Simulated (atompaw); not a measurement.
# uranium (U) PAW (atompaw): all-electron and pseudo phase curves

atompaw 4.2.0.5 input, output lines left out:

```
U 92
LDA-PW scalarrelativistic loggrid 2001 logderivrange -4 5 226
7 7 6 5 0 0
7 0 1.5
7 1 0
6 2 1
5 3 3
0 0 0
c
c
c
c
c
c
v
c
c
c
c
v
v
c
c
c
v
c
v
3
3.00 2.45 2.60 2.50
y
-0.2
n
n
y
0.55
n
y
0.65
n
custom polynom gramschmidtortho sinc
bessel
3.00
3.00
2.70
3.00
3.00
3.00
3.00
1.85
```

The phase is arctan(r·u′/u) with u = r·R(r), unwrapped; energies in Ry, scanned from -4 to 5 Ry. A pole is an energy at which the radial function vanishes at the test radius. The pseudo phase is shifted by a multiple of π to meet the all-electron one at the reference energy, and phase errors are pseudo minus all-electron; the curves can meet again beyond the range given. Levels narrower than the energy grid can be missing from the lists of poles.

Q: For each channel, where are the poles, and over which energies does the pseudopotential scatter like the atom?

A:

```json
{"channel": "s", "radius (bohr)": "3.01", "reference energy (Ry)": "-0.51", "poles, all-electron": "-3.69, 2.29", "poles, pseudo": "2.21", "unbroken range about the reference energy with phases within 0.05 rad": "-3.5 to 3.6", "phase error 1 Ry above the reference energy (rad)": "-0.000"}
{"channel": "p", "radius (bohr)": "3.01", "reference energy (Ry)": "-0.24", "poles, all-electron": "-1.69, 4.09", "poles, pseudo": "-1.69, 4.10", "unbroken range about the reference energy with phases within 0.05 rad": "the whole range", "phase error 1 Ry above the reference energy (rad)": "+0.002"}
{"channel": "d", "radius (bohr)": "3.01", "reference energy (Ry)": "-0.38", "poles, all-electron": "0.67", "poles, pseudo": "0.67", "unbroken range about the reference energy with phases within 0.05 rad": "the whole range", "phase error 1 Ry above the reference energy (rad)": "+0.000"}
{"channel": "f", "radius (bohr)": "3.01", "reference energy (Ry)": "-0.47", "poles, all-electron": "-0.35, 3.74", "poles, pseudo": "-0.35, 4.22", "unbroken range about the reference energy with phases within 0.05 rad": "below 4.3", "phase error 1 Ry above the reference energy (rad)": "+0.000"}
```

Note: ghost state, extra bound levels that the all-electron valence spectrum of the same l lacks: s at -65.2 eV. A true bound ghost makes a file unfit for plane-wave use.

Phases in the f channel:

```
E (Ry)  all-electron  pseudo
 -4.00         1.408   1.409
 -3.76         1.403   1.404
 -3.52         1.397   1.398
 -3.28         1.391   1.392
 -3.04         1.385   1.386
 -2.80         1.377   1.378
 -2.56         1.368   1.369
 -2.32         1.358   1.359
 -2.08         1.346   1.347
 -1.84         1.332   1.333
 -1.60         1.313   1.314
 -1.36         1.288   1.289
 -1.12         1.248   1.250
 -0.88         1.170   1.171
 -0.64         0.830   0.832
 -0.40        -1.472  -1.472
 -0.16        -1.738  -1.737
  0.08        -1.829  -1.829
  0.32        -1.902  -1.902
  0.56        -1.986  -1.986
  0.80        -2.104  -2.104
  1.04        -2.299  -2.296
  1.28        -2.666  -2.653
  1.52        -3.295  -3.258
  1.76        -3.885  -3.841
  2.00        -4.212  -4.174
  2.24        -4.386  -4.353
  2.48        -4.489  -4.459
  2.72        -4.558  -4.529
  2.96        -4.608  -4.579
  3.20        -4.647  -4.616
  3.44        -4.678  -4.646
  3.68        -4.706  -4.670
  3.92        -4.730  -4.690
  4.16        -4.753  -4.708
  4.40        -4.776  -4.724
  4.64        -4.800  -4.739
  4.88        -4.825  -4.753
```

The phases are scanned on a grid, which can step over a narrow ghost, so a range of agreement may be shorter than given.

Run time: the atompaw run behind this needed 21 s on one thread (processor not recorded).
